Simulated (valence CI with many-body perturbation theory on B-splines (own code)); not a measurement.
# Which ion has this spectrum?

A relativistic CI+MBPT calculation for an atom or ion with 14 electrons gives these levels (× 10³ cm⁻¹):

```csv
J,Parity,E,g
0,even,0.00,
1,even,16716,1.47
2,even,16817,1.14
2,odd,19190,1.46
1,odd,19450,1.02
2,odd,19487,0.75
1,odd,20180,0.91
1,even,22027,0.46
2,even,22129,1.08
2,odd,23021,1.26
3,odd,23056,1.08
3,even,25505,1.31
2,even,25696,1.03
2,even,33652,1.30
```

The energies are calculated, and their last digits are not significant.

**Question.** Which is it?
A. Rf90+
B. Bh93+
C. Db91+
D. Lr89+

**Answer.** C. Db91+, ground level (3s^2 3p1/2^2) J=0.

Time and hardware: the run behind this took 2.1 min of wall time on one thread of Arm Neoverse V1. The host was shared with other jobs.
